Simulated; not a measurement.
Consider the substitution at a C–S bond: `C[S][Zn][S]C` + `SB(Cl)Cl` → `CSB(Cl)Cl` + `C[S][Zn][SH]`.

Calculated with an electronic-structure code (gas phase, PBE0-D4/def2-TZVP geometries, no zero-point term in ΔE). CBS: MP2 limit from def2 TZ/QZ plus the TZ coupled-cluster correction, frozen cores. DFT in def2-TZVPP. B3LYP here is the variant with VWN-RPA as its local correlation; programs differ in this. Scalar relativity is left out up to krypton. One conformer a species, not always the lowest.

`C[S][Zn][S]C`:

Cartesian coordinates in Å:
```
C -0.871 2.692 0.474
S 0.607 1.954 1.249
Zn 0.992 0.248 -0.019
S 1.408 -1.452 -1.288
C 0.479 -2.790 -0.466
H -0.673 3.012 -0.548
H -1.719 2.010 0.490
H -1.122 3.570 1.069
H 0.648 -3.688 -1.060
H 0.842 -2.970 0.544
H -0.590 -2.586 -0.445
```

`SB(Cl)Cl`:

Z-matrix (Å, degrees):
```
B
S 1 1.787
Cl 1 1.747 2 122.7
Cl 1 1.746 2 117.5 3 -180.0
H 2 1.343 1 96.3 3 -0.1
```

`CSB(Cl)Cl`:

Cartesian coordinates in Å:
```
C -0.859 -0.266 -0.953
S 0.909 -0.418 -0.612
B 1.097 0.255 1.021
Cl -0.238 0.886 1.960
Cl 2.710 0.274 1.698
H -1.439 -0.838 -0.231
H -1.015 -0.672 -1.951
H -1.165 0.778 -0.932
```

`C[S][Zn][SH]`:

Cartesian coordinates in Å:
```
C -0.612 -1.345 0.849
S -0.520 -1.073 -0.953
Zn 0.615 0.758 -1.085
S 1.776 2.579 -1.236
H -1.184 -2.262 0.989
H -1.132 -0.533 1.354
H 0.375 -1.483 1.287
H 0.681 3.359 -1.205
```

```tsv
level	ΔE (kJ/mol)
B3LYP-D4	-22.5
B3LYP	-20.5
CCSD(T)/def2-TZVPP	-23.9
MP2/def2-QZVPP	-25.1
```

Task: What does CCSD(T)/CBS give? (Estimate.)

Result: the program gave: -24.2 kJ/mol. The listed levels differ from it by 1.7, 3.7, 0.3, -0.9 kJ/mol.

Largest T1 diagnostic among the species: 0.014.

From BLYP to BHLYP (50 % exact exchange), in def2-TZVPP and without D4, ΔE moves by −3.7 kJ/mol. Leaving LDA and LC-ωPBE aside and taking each functional with its dispersion term where it has one, the values, not all of them listed here, spread over 3.6 kJ/mol, from r2SCAN0-D4 to BLYP-D4. LDA lies −4.6 kJ/mol from PBE without D4.

Wall-clock times of runs on species here (5 to 11 atoms): BLYP-D4/def2-TZVPP single point (4 runs), 1.1 to 12 s each on 2 to 4 threads, plus one NVIDIA H100 GPU for one of the runs; PBE0-D4/def2-TZVP vibrational analysis (4 runs), 34 to 97 s each on 2 to 4 threads, plus one NVIDIA H100 GPU for one of the runs. They ran on various AMD EPYC and Arm Neoverse processors (where recorded). Some hosts and some GPUs were shared, so the times are rough. The program was a development build.
